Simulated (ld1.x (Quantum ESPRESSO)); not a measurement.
## Building the ultrasoft potential for Ba (Z = 56) (PBE, scalar-relativistic).

Ba (Z = 56), ultrasoft, made with ld1.x (Quantum ESPRESSO) 7.5 (PBE, scalar-relativistic). Core [Xe], reference 5d0 6s1 6p0 (charge +1). Waves: 6s (bound): rcut 2.60, rcutus 3.05 bohr; 6s channel at 2.6 Ry: rcut 2.60, rcutus 3.05 bohr; 6p (bound, empty): rcut 3.90, rcutus 4.65 bohr; 6p channel at 0.4 Ry: rcut 3.90, rcutus 4.65 bohr; 5d (bound, empty): rcut 2.25, rcutus 2.55 bohr; 5d channel at 2 Ry: rcut 2.25, rcutus 2.55 bohr; 4f channel at 0.45 Ry: rcut 2.90, rcutus 3.75 bohr; 4f channel at 2.85 Ry: rcut 2.90, rcutus 3.75 bohr. Local part: all-electron potential smoothed inside 4.05 bohr (lloc = -1). Core correction: none. Augmentation charge: PSQ, radius 2.30 bohr.

**Question.** Does the generator finish with these settings?

**Answer.** No. ld1.x (Quantum ESPRESSO) 7.5 stopped with "run_pseudo: Errors in PS-KS equation": the pseudo-atom solver did not find the valence states with the expected number of nodes, which is the usual sign of a ghost state. Before that it printed "Warning: n=1, l=0 expected 0 nodes, found 1".

Timing: the calculation behind this lasted 0.55 s of wall time on one thread (processor not recorded).
